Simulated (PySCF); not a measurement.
PySCF was given this input:
```python
from pyscf import gto, scf, dft, solvent

mol = gto.M(
    atom='''
Si   -1.209200    0.123700    0.017900
Ge    1.109300   -0.111600   -0.015500
H    -1.791100   -0.706700    1.072800
H    -1.579800    1.517800    0.265200
H    -1.781000   -0.289200   -1.264500
H     1.612900   -1.428100   -0.529700
H     1.848200    0.882800   -0.862400
H     1.790700    0.011300    1.316200
''',
    basis='6-31g',
    charge=0,
    spin=2,
    verbose=3,
)

mf = dft.UKS(mol)
mf.xc = 'b3lyp'
mf = mf.ddCOSMO()
mf.with_solvent.eps = 2.3741
mf.kernel()
```

What number of basis functions does B3LYP/6-31G, ddCOSMO(toluene) (PySCF) give?

52

What nuclear repulsion energy does B3LYP/6-31G, ddCOSMO(toluene) give?

176.2100 Eh

What is the computed <S^2> (B3LYP/6-31G, ddCOSMO(toluene))?

2.001

Give the Mulliken (on the basis functions themselves) charges in atom order at the level B3LYP/6-31G, ddCOSMO(toluene).

Si1 0.22, Ge2 -0.09, H3 -0.04, H4 -0.04, H5 -0.04, H6 0.00, H7 0.00, H8 0.00

The charges and <S^2> belong to the triplet set by `spin=2`, an excited state of germylsilane (H3Si–GeH3), whose ground state is a closed-shell singlet.
